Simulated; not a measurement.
Pu2+, configuration [Rn] 5f6 (the NIST ground configuration).

All-electron calculation, Dirac Kohn-Sham, LDA (Slater exchange, Perdew-Wang correlation), spin-unpolarised, spherical densities, point nucleus; open shells fill j = l - 1/2 first. Program: a radial shooting solver on a logarithmic mesh with Libxc functionals.

Energy parts (Ry):
total: -59353.3880
kinetic: 73735.6472
electron-nucleus: -154121.6293
Hartree: 21999.2786
exchange-correlation: -966.6845

Orbitals (lengths in bohr, moments of r in powers of bohr):
| orbital | occ. | eigenvalue (Ry) | <r> | small-component weight |
|---|---|---|---|---|
| 1s1/2 | 2 | -8968.744 | 0.01321 | 1.34e-01 |
| 2s1/2 | 2 | -1689.415 | 0.05465 | 3.18e-02 |
| 2p1/2 | 2 | -1630.112 | 0.04413 | 3.19e-02 |
| 2p3/2 | 4 | -1316.958 | 0.05465 | 2.67e-02 |
| 3s1/2 | 2 | -429.9347 | 0.1425 | 1.09e-02 |
| 3p1/2 | 2 | -403.0113 | 0.1337 | 1.09e-02 |
| 3p3/2 | 4 | -330.4495 | 0.1526 | 9.35e-03 |
| 3d3/2 | 4 | -288.2112 | 0.1314 | 9.25e-03 |
| 3d5/2 | 6 | -273.6682 | 0.1369 | 8.88e-03 |
| 4s1/2 | 2 | -111.4298 | 0.3091 | 4.00e-03 |
| 4p1/2 | 2 | -99.24195 | 0.3070 | 3.90e-03 |
| 4p3/2 | 4 | -80.09866 | 0.3443 | 3.30e-03 |
| 4d3/2 | 4 | -60.81109 | 0.3400 | 3.10e-03 |
| 4d5/2 | 6 | -57.31700 | 0.3510 | 2.96e-03 |
| 4f5/2 | 6 | -31.91351 | 0.3380 | 2.62e-03 |
| 4f7/2 | 8 | -30.98582 | 0.3434 | 2.56e-03 |
| 5s1/2 | 2 | -25.60386 | 0.6395 | 1.32e-03 |
| 5p1/2 | 2 | -20.78981 | 0.6636 | 1.22e-03 |
| 5p3/2 | 4 | -16.11426 | 0.7440 | 1.01e-03 |
| 5d3/2 | 4 | -9.09828 | 0.8290 | 8.10e-04 |
| 5d5/2 | 6 | -8.40575 | 0.8576 | 7.63e-04 |
| 6s1/2 | 2 | -4.56638 | 1.420 | 3.14e-04 |
| 6p1/2 | 2 | -3.18369 | 1.591 | 2.48e-04 |
| 6p3/2 | 4 | -2.45107 | 1.842 | 1.84e-04 |
| 5f5/2 | 6 | -1.14095 | 1.377 | 3.36e-04 |
| 5f7/2 | 0 | -1.06589 | 1.426 | 3.18e-04 |

The highest occupied level is 5f5/2 at -15.523 eV. Summed over all electrons, <r^2> = 56.89 bohr^2, which gives a Langevin (diamagnetic) susceptibility term of -45.1 x 10^-6 cm^3/mol. For comparison, the ionisation energy in NIST's Atomic Spectra Database is 21.1 eV (semi-empirical). In exact Kohn-Sham theory the highest level is minus the ionisation energy, but local and semilocal functionals leave it too shallow, through self-interaction and a potential that decays too fast; potentials with the right tail come closer.

Beside tabulated values, note that spin-unpolarised runs miss the spin-polarisation part of the exchange energy of open shells.

Cost: the calculation behind this took 0.24 s of wall time on one thread (processor not recorded).
